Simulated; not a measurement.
Reaction (redistribution): `C[B](C)[SnH3]` + `BCN[SiH3]` → `BCB(C)C` + `[SiH3][NH][SnH3]`

Isolated molecules relaxed with PBE0-D4/def2-TZVP; ΔE leaves out vibrations. CCSD(T)/CBS is the MP2 limit (def2-TZVPP, def2-QZVPP) plus CCSD(T) − MP2 in def2-TZVPP, frozen cores. DFT in def2-TZVPP. def2 core potentials past Kr. For Sn outer-core shells are correlated without core-valence functions, which leaves a few kJ/mol of doubt a bond. One conformer a species, not always the lowest.

CCSD(T)/CBS gives -117.6 kJ/mol.

(1) Another level gave -102.1 kJ/mol. Which?
A. PBE-D4/def2-TZVPP
B. ωB97X-V/def2-TZVPP
C. CCSD(T)/def2-TZVPP
D. SCS-MP2/def2-TZVPP

Largest T1 diagnostic among the species: 0.012.

## Answers

(1) A. PBE-D4 -102.1, CCSD(T)/def2-TZVPP -117.5, ωB97X-V -112.8, SCS-MP2/def2-TZVPP -121.9 kJ/mol.

From PBE to PBE0 (25 % exact exchange), in def2-TZVPP and without D4, ΔE moves by −4.1 kJ/mol.

CCSD(T)/CBS has its own doubt, a few kJ/mol and more with outer-core shells, so smaller differences from it don't rank the levels.

Wall-clock times of runs on species here (10 to 15 atoms): PBE-D4/def2-TZVPP single point (4 runs), 2.1 to 3.9 s each; CCSD(T)/def2-TZVPP single point (4 runs), 2.1 to 15 min each. They ran on 2 to 4 threads of various Arm Neoverse and Intel Xeon processors. The hosts were shared, so the times are rough. The program was a development build.
